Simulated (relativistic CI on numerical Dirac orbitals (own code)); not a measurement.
Radial Dirac CI calculation of Fl⁺.

Command:

```sh
python run_levels.py task.json out
```

Input:

```
atom Fl  Z=114  charge=1  electrons=113
nucleus A=290  rms_radius_fm=6.1036
hamiltonian dirac-coulomb  breit=on  qed=on  c_scale=1
orbitals kli  potential=per-configuration
slater_scale 1
correlation none
mixing on
grid step=0.0125 r_max=161.8
scf mixing=0.4 start=green max_iterations=150 tolerance=2e-08 node_fill=0.05
configurations
  [Rn] 5f14 6d10 7s2 7p
end
```

Output:

```
SCF 1: [Rn] 5f14 6d10 7s2 7p
 iter      energy (Ha)   residual   last orbital (Ha)
    1    -49663.962631   3.22e+00     -0.72694
    2    -49708.421861   1.51e+00     -0.45579
    3    -49714.335015   5.99e-01     -0.41822
    4    -49715.531958   8.57e-02     -0.42773
    5    -49715.539386   3.10e-02     -0.42159
    6    -49715.545979   1.10e-02     -0.41784
    7    -49715.549257   3.03e-03     -0.41962
    8    -49715.548789   1.67e-04     -0.41915
    9    -49715.548773   9.43e-05     -0.41909
   10    -49715.548791   3.82e-06     -0.41911
   11    -49715.548790   1.32e-06     -0.41911
   12    -49715.548790   2.90e-08     -0.41911
   13    -49715.548790   2.04e-09     -0.41911
orbital energies (Ha): 6s -6.2582  6p1/2 -4.7481  6p3/2 -2.8359  6d3/2 -1.0986  6d5/2 -0.9408  7s -0.9308  7p1/2 -0.6009  7p3/2 -0.4191
configuration averages (Ha): Dirac-Coulomb, Breit, QED
  7p                          -49715.548790   85.676060   60.742567
levels: no., configuration, term, J, E (cm-1), weight
   1 7p                     2P*  1/2              0.0  1.00
   2 7p                     2P*  3/2          43050.8  1.00
lowest total energy -49569.260932 Ha
end: converged
```

With so few configurations and no correlation, terms lie too far apart (by 10 to 50 % or more near neutrality), their order can be wrong, and levels of other configurations are missing.
